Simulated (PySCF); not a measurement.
Heavy-atom effects in `C[O][Mo](=[O])(=[O])[O]C`, C₂H₆MoO₄

Geometry (Å), atoms numbered from 1 in this order:
```xyz
13

Mo    0.4910   -0.0105    0.4052
O     0.5497    0.0549    2.0821
O     2.0804   -0.0831   -0.1278
O    -0.3364    1.5023   -0.2629
C    -0.2623    2.8976   -0.2138
H    -0.3312    3.2595    0.8257
H    -1.1014    3.3183   -0.7897
H     0.6826    3.2548   -0.6566
O    -0.4329   -1.5090   -0.1541
C    -0.3398   -2.9002   -0.2489
H     0.6052   -3.2009   -0.7320
H    -1.1802   -3.2724   -0.8554
H    -0.3942   -3.3634    0.7503
```

Method: GIAO shieldings at PBE0/pcSseg-1 (x2c-TZVPall-2c with s functions decontracted on Mo), no solvent, Gaussian nuclear model, structure from PBE0-D3(BJ)/def2-SVP; PySCF 2.14 with density-fitted X2C routines.

Equivalent atoms are averaged.

Isotropic shieldings, SFX2C-1e:
| atoms | σ (ppm) |
| --- | --- |
| Mo1 | -521 |
| O2/O3 | -632.4 |
| O4/O9 | 82.3 |
| C5/C10 | 115.3 |
| H6/H7/H8/H11/H12/H13 | 26.85 |

**Question.** Give the shieldings of the two-component calculation and the changes.

**Answer.** 
```csv
atoms,place against the nearest atom past Zn,spin change,"σ, full (ppm)"
Mo1,itself,+418,-103
O2/O3,bonded,+0.3,-632.1
O4/O9,bonded,-0.5,81.9
C5/C10,2 bonds away,+0.5,115.8
H6/H7/H8/H11/H12/H13,3 bonds away,-0.06,26.79
```

Spin change: spin–orbit X2C less spin-free X2C; at a heavy nucleus it also holds the spin-dependent field terms, which shield all compounds of the element alike (a few ppm at F already). Among H and C the largest spin change is at C5/C10 (2 bonds away): shielded by 0.5 ppm, so its chemical shift falls against a spin-free estimate.

**Question.** How much does spin–orbit coupling lower the total energy, and what happens to the HOMO–LUMO gap?

**Answer.** With screened-nuclear spin–orbit coupling the energy falls by 7.2 eV, nearly all of it in the cores of the heavy atoms; the gap goes from 6.67 to 6.66 eV.

Of two timed runs behind this (inputs of 13 atoms), the shorter took 78 s of wall time and the longer 4.7 min, on one thread of Arm Neoverse V1. The hosts were shared, so the times are rough.
